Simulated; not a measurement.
Molecular dynamics of BCl2FH2O

The input (input.yaml):

```yaml
crystal:
  periodic: [false, false, false]
  atoms:
    - { symbol: B, position_ang: [-0.613, 0.056, -0.2369] }
    - { symbol: O, position_ang: [1.0792, 0.4578, -0.0685] }
    - { symbol: Cl, position_ang: [-0.8369, -1.3185, -1.2635] }
    - { symbol: Cl, position_ang: [-1.6012, 1.4553, -0.2604] }
    - { symbol: H, position_ang: [0.7161, -0.0352, 1.0477] }
    - { symbol: F, position_ang: [-0.3716, -0.4609, 1.3467] }
    - { symbol: H, position_ang: [1.6273, -0.1545, -0.5651] }
magnetization:
  spin_polarized: true
basis:
  gaussian: { orbitals: "6-31G" }
hamiltonian:
  xc: pbe
md:
  timestep: 0.5
  n_steps: 150
  ensemble: nve
  temperature: 300.0
  initial_velocities: maxwell_boltzmann
  seed: 86667
```

Command:

```bash
$ dft run input.yaml --threads 1 --pin off --max-ram 2048MiB --backend cpu --events-out ev --progress --plain --runs-dir out
```

It starts from a rough guess of a transition structure, not a stationary point.

Output, in part (one step line in 3, the closing report, with atoms numbered from 0):

```
md step     0: t =     0.00 fs  T =   300.0 K  F+E_penalty+E_count = -30501.33804740 eV  E_kin = 0.193890 eV  conserved = -30501.14415740 eV  (26 SCF iters)
md step     3: t =     1.50 fs  T =   416.2 K  F+E_penalty+E_count = -30501.41378488 eV  E_kin = 0.268985 eV  conserved = -30501.14479945 eV  (29 SCF iters)
md step     6: t =     3.00 fs  T =   548.4 K  F+E_penalty+E_count = -30501.49903074 eV  E_kin = 0.354432 eV  conserved = -30501.14459905 eV  (28 SCF iters)
md step     9: t =     4.50 fs  T =   709.0 K  F+E_penalty+E_count = -30501.60345021 eV  E_kin = 0.458248 eV  conserved = -30501.14520207 eV  (28 SCF iters)
md step    12: t =     6.00 fs  T =   830.6 K  F+E_penalty+E_count = -30501.68197261 eV  E_kin = 0.536806 eV  conserved = -30501.14516647 eV  (27 SCF iters)
md step    15: t =     7.50 fs  T =  1011.7 K  F+E_penalty+E_count = -30501.79755339 eV  E_kin = 0.653837 eV  conserved = -30501.14371627 eV  (27 SCF iters)
md step    18: t =     9.00 fs  T =  1412.4 K  F+E_penalty+E_count = -30502.05950689 eV  E_kin = 0.912849 eV  conserved = -30501.14665795 eV  (25 SCF iters)
md step    21: t =    10.50 fs  T =  1589.1 K  F+E_penalty+E_count = -30502.17374997 eV  E_kin = 1.027054 eV  conserved = -30501.14669639 eV  (28 SCF iters)
md step    24: t =    12.00 fs  T =  1500.2 K  F+E_penalty+E_count = -30502.11444277 eV  E_kin = 0.969560 eV  conserved = -30501.14488247 eV  (28 SCF iters)
md step    27: t =    13.50 fs  T =  1500.0 K  F+E_penalty+E_count = -30502.11379608 eV  E_kin = 0.969448 eV  conserved = -30501.14434837 eV  (28 SCF iters)
md step    30: t =    15.00 fs  T =  1684.4 K  F+E_penalty+E_count = -30502.23542910 eV  E_kin = 1.088626 eV  conserved = -30501.14680330 eV  (27 SCF iters)
md step    33: t =    16.50 fs  T =  1628.6 K  F+E_penalty+E_count = -30502.19900879 eV  E_kin = 1.052596 eV  conserved = -30501.14641267 eV  (27 SCF iters)
md step    36: t =    18.00 fs  T =  1490.0 K  F+E_penalty+E_count = -30502.10614259 eV  E_kin = 0.963019 eV  conserved = -30501.14312370 eV  (26 SCF iters)
md step    39: t =    19.50 fs  T =  1663.5 K  F+E_penalty+E_count = -30502.22233475 eV  E_kin = 1.075100 eV  conserved = -30501.14723465 eV  (26 SCF iters)
md step    42: t =    21.00 fs  T =  1591.2 K  F+E_penalty+E_count = -30502.17400715 eV  E_kin = 1.028384 eV  conserved = -30501.14562357 eV  (26 SCF iters)
md step    45: t =    22.50 fs  T =  1497.7 K  F+E_penalty+E_count = -30502.11199862 eV  E_kin = 0.967965 eV  conserved = -30501.14403381 eV  (27 SCF iters)
md step    48: t =    24.00 fs  T =  1683.8 K  F+E_penalty+E_count = -30502.23395667 eV  E_kin = 1.088238 eV  conserved = -30501.14571853 eV  (27 SCF iters)
md step    51: t =    25.50 fs  T =  1805.5 K  F+E_penalty+E_count = -30502.31545158 eV  E_kin = 1.166903 eV  conserved = -30501.14854877 eV  (27 SCF iters)
md step    54: t =    27.00 fs  T =  1532.0 K  F+E_penalty+E_count = -30502.13332597 eV  E_kin = 0.990142 eV  conserved = -30501.14318364 eV  (27 SCF iters)
md step    57: t =    28.50 fs  T =  1555.5 K  F+E_penalty+E_count = -30502.15198737 eV  E_kin = 1.005327 eV  conserved = -30501.14666018 eV  (26 SCF iters)
md step    60: t =    30.00 fs  T =  1474.0 K  F+E_penalty+E_count = -30502.09914107 eV  E_kin = 0.952672 eV  conserved = -30501.14646943 eV  (27 SCF iters)
md step    63: t =    31.50 fs  T =  1185.8 K  F+E_penalty+E_count = -30501.91043415 eV  E_kin = 0.766387 eV  conserved = -30501.14404710 eV  (28 SCF iters)
md step    66: t =    33.00 fs  T =  1134.3 K  F+E_penalty+E_count = -30501.87685486 eV  E_kin = 0.733111 eV  conserved = -30501.14374380 eV  (28 SCF iters)
md step    69: t =    34.50 fs  T =  1365.2 K  F+E_penalty+E_count = -30502.02886837 eV  E_kin = 0.882359 eV  conserved = -30501.14650968 eV  (28 SCF iters)
md step    72: t =    36.00 fs  T =  1389.5 K  F+E_penalty+E_count = -30502.04462419 eV  E_kin = 0.898045 eV  conserved = -30501.14657941 eV  (28 SCF iters)
md step    75: t =    37.50 fs  T =  1265.8 K  F+E_penalty+E_count = -30501.96192190 eV  E_kin = 0.818064 eV  conserved = -30501.14385754 eV  (26 SCF iters)
md step    78: t =    39.00 fs  T =  1380.0 K  F+E_penalty+E_count = -30502.03855396 eV  E_kin = 0.891865 eV  conserved = -30501.14668885 eV  (28 SCF iters)
md step    81: t =    40.50 fs  T =  1303.4 K  F+E_penalty+E_count = -30501.98857994 eV  E_kin = 0.842399 eV  conserved = -30501.14618143 eV  (28 SCF iters)
md step    84: t =    42.00 fs  T =  1064.3 K  F+E_penalty+E_count = -30501.83196233 eV  E_kin = 0.687875 eV  conserved = -30501.14408773 eV  (28 SCF iters)
md step    87: t =    43.50 fs  T =  1022.8 K  F+E_penalty+E_count = -30501.80562060 eV  E_kin = 0.661031 eV  conserved = -30501.14458933 eV  (28 SCF iters)
md step    90: t =    45.00 fs  T =  1073.7 K  F+E_penalty+E_count = -30501.84123335 eV  E_kin = 0.693935 eV  conserved = -30501.14729819 eV  (26 SCF iters)
md step    93: t =    46.50 fs  T =   861.7 K  F+E_penalty+E_count = -30501.70133608 eV  E_kin = 0.556929 eV  conserved = -30501.14440752 eV  (27 SCF iters)
md step    96: t =    48.00 fs  T =   856.4 K  F+E_penalty+E_count = -30501.69825287 eV  E_kin = 0.553469 eV  conserved = -30501.14478395 eV  (28 SCF iters)
md step    99: t =    49.50 fs  T =  1041.6 K  F+E_penalty+E_count = -30501.82047206 eV  E_kin = 0.673207 eV  conserved = -30501.14726474 eV  (27 SCF iters)
md step   102: t =    51.00 fs  T =   955.0 K  F+E_penalty+E_count = -30501.76245077 eV  E_kin = 0.617247 eV  conserved = -30501.14520341 eV  (28 SCF iters)
md step   105: t =    52.50 fs  T =   874.9 K  F+E_penalty+E_count = -30501.70934300 eV  E_kin = 0.565471 eV  conserved = -30501.14387165 eV  (27 SCF iters)
md step   108: t =    54.00 fs  T =  1031.2 K  F+E_penalty+E_count = -30501.81257134 eV  E_kin = 0.666461 eV  conserved = -30501.14611051 eV  (27 SCF iters)
md step   111: t =    55.50 fs  T =  1040.2 K  F+E_penalty+E_count = -30501.81913492 eV  E_kin = 0.672263 eV  conserved = -30501.14687175 eV  (26 SCF iters)
md step   114: t =    57.00 fs  T =   857.6 K  F+E_penalty+E_count = -30501.69794485 eV  E_kin = 0.554252 eV  conserved = -30501.14369256 eV  (28 SCF iters)
md step   117: t =    58.50 fs  T =   987.0 K  F+E_penalty+E_count = -30501.78412171 eV  E_kin = 0.637890 eV  conserved = -30501.14623191 eV  (27 SCF iters)
md step   120: t =    60.00 fs  T =  1047.5 K  F+E_penalty+E_count = -30501.82363816 eV  E_kin = 0.677020 eV  conserved = -30501.14661783 eV  (27 SCF iters)
md step   123: t =    61.50 fs  T =   903.6 K  F+E_penalty+E_count = -30501.72798584 eV  E_kin = 0.584017 eV  conserved = -30501.14396892 eV  (27 SCF iters)
md step   126: t =    63.00 fs  T =   983.0 K  F+E_penalty+E_count = -30501.78008259 eV  E_kin = 0.635302 eV  conserved = -30501.14478011 eV  (27 SCF iters)
md step   129: t =    64.50 fs  T =  1138.1 K  F+E_penalty+E_count = -30501.88302629 eV  E_kin = 0.735553 eV  conserved = -30501.14747313 eV  (26 SCF iters)
md step   132: t =    66.00 fs  T =   955.6 K  F+E_penalty+E_count = -30501.76319195 eV  E_kin = 0.617604 eV  conserved = -30501.14558747 eV  (28 SCF iters)
md step   135: t =    67.50 fs  T =   812.9 K  F+E_penalty+E_count = -30501.66956943 eV  E_kin = 0.525406 eV  conserved = -30501.14416295 eV  (26 SCF iters)
md step   138: t =    69.00 fs  T =   879.0 K  F+E_penalty+E_count = -30501.71600860 eV  E_kin = 0.568101 eV  conserved = -30501.14790735 eV  (28 SCF iters)
md step   141: t =    70.50 fs  T =   610.7 K  F+E_penalty+E_count = -30501.53935888 eV  E_kin = 0.394703 eV  conserved = -30501.14465550 eV  (27 SCF iters)
md step   144: t =    72.00 fs  T =   443.3 K  F+E_penalty+E_count = -30501.43002978 eV  E_kin = 0.286517 eV  conserved = -30501.14351235 eV  (26 SCF iters)
md step   147: t =    73.50 fs  T =   607.6 K  F+E_penalty+E_count = -30501.53856399 eV  E_kin = 0.392697 eV  conserved = -30501.14586739 eV  (26 SCF iters)
md step   150: t =    75.00 fs  T =   689.7 K  F+E_penalty+E_count = -30501.59275810 eV  E_kin = 0.445782 eV  conserved = -30501.14697586 eV  (25 SCF iters)
Total energy: -30501.59278357 eV, -1120.9128600739 hartree
Atom 0 at    -0.918589    -0.094809     0.153492 Å, force     1.169429    -1.128662    -4.337007 eV/Å
Atom 1 at     1.177239     0.649794    -0.473365 Å, force    -0.959557    -1.135403    -0.161744 eV/Å
Atom 2 at    -0.719599    -1.386803    -1.202429 Å, force    -0.471147     0.472043     0.141108 eV/Å
Atom 3 at    -1.446528     1.496552    -0.185031 Å, force    -1.435759     2.090690    -0.296592 eV/Å
Atom 4 at     1.922054     1.118396    -0.133800 Å, force     1.656504     0.947555     1.132797 eV/Å
Atom 5 at    -0.820257    -0.605893     1.317053 Å, force     0.301791    -1.253369     4.280141 eV/Å
Atom 6 at     1.033649     0.946032    -1.383883 Å, force    -0.261261     0.007145    -0.758703 eV/Å
Dipole moment:     0.516662     0.574194    -0.074388 e Å
```

The run went to its last step. The conserved energy stayed within 0.63 meV per atom of its start (net change -0.4 meV per atom), so the integration is sound. The system heated up, since it started high on the potential surface and ran downhill. A run of 0.075 ps of so small a system gives no equilibrium averages. The orbitals stay closed-shell, which can raise the energy where a bond breaks towards radicals; this wasn't checked here. Limits of this set-up: no polarisation functions.

The step under study would form B1–F6, O2–H5 and break B1–O2, H5–F6. These pairs go: B1–F6 1.68 → 1.27 Å, O2–H5 1.27 → 0.94 Å, B1–O2 1.75 → 2.31 Å, H5–F6 1.21 → 3.55 Å. In the last frame they stand as after the step (other bonds may differ from the relaxed reactants and products). It ends as BCl2F + H2O. Pairs count as bonded within 1.25 times the sum of covalent radii (0.12 Å more for H–H).

Last frame:

```xyz
7
Properties=species:S:1:pos:R:3
B -0.919 -0.095 0.153
O 1.177 0.650 -0.473
Cl -0.720 -1.387 -1.202
Cl -1.446 1.497 -0.185
H 1.922 1.118 -0.134
F -0.820 -0.606 1.317
H 1.034 0.946 -1.384
```

The run took 5.9 min on 1 thread of Intel(R) Xeon(R) Platinum 8488C (Sapphire Rapids), with other jobs on the host, peak memory 0.14 GiB.
